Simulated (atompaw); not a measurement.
Cutoff test, iron, PAW (atompaw)

* Element: Fe
* Generator: atompaw 4.2.0.5
* Type: PAW
* Functional: LDA (PW92)
* Relativity: scalar-relativistic
* Frozen core: [Ne] 3s2
* Valence charge: 14
* Reference configuration: 3p6 3d6 4s2 4p0
* Partial waves: 4s (bound): rc 2.50 bohr; 4s channel at 0.1 Ry: rc 2.50 bohr; 3p (bound): rc 0.95 bohr; 4p (bound, empty): rc 1.40 bohr; 3d (bound): rc 1.70 bohr; 3d channel at 0.95 Ry: rc 1.70 bohr
* Local potential: bessel scheme, radius 2.30 bohr
* Core correction: smooth core density matched at 2.00 bohr
* Augmentation charge: sinc compensation charge, radius 2.45 bohr; PAW radius 2.50 bohr; waves and projectors: custom rrkj gramschmidtortho

The pseudo-atom Hamiltonian at the reference potential is diagonalised in spherical Bessel functions j_l(qr) that vanish at 20 bohr, with q² up to the cutoff. All-electron valence levels (Ry): 4s -0.4029, 3p -4.4048, 4p -0.1052, 3d -0.5698.

Problem. How do the lowest levels (Ry) of each channel move with the cutoff, and are there ghosts?

Solution.

| cutoff (Ry) | s #1 | p #1 | p #2 | d #1 | f #1 | f #2 | Σ f·Δε (mRy) |
| --- | --- | --- | --- | --- | --- | --- | --- |
| 8 | -0.4029 | -2.6444 | -0.0286 | -0.0111 | 0.1123 | 0.2380 | 13913.6 |
| 21 | -0.4029 | -3.8322 | -0.0533 | -0.5305 | 0.1123 | 0.2380 | 3670.9 |
| 40 | -0.4029 | -4.1719 | -0.0811 | -0.5693 | 0.1123 | 0.2380 | 1399.9 |
| 70 | -0.4029 | -4.3940 | -0.1049 | -0.5697 | 0.1123 | 0.2380 | 64.4 |
| 110 | -0.4029 | -4.4040 | -0.1051 | -0.5698 | 0.1123 | 0.2380 | 3.7 |
| 200 | -0.4029 | -4.4046 | -0.1052 | -0.5698 | 0.1123 | 0.2380 | 0.4 |
| 400 | -0.4029 | -4.4047 | -0.1052 | -0.5698 | 0.1123 | 0.2380 | 0.0 |

Result: no extra level below or beside the all-electron valence levels (s, p, d, f tested); 10 mRy is reached at 90 Ry and 1 mRy at 160 Ry.

Run time: the atompaw run behind this took 15 s on one thread (processor not recorded).
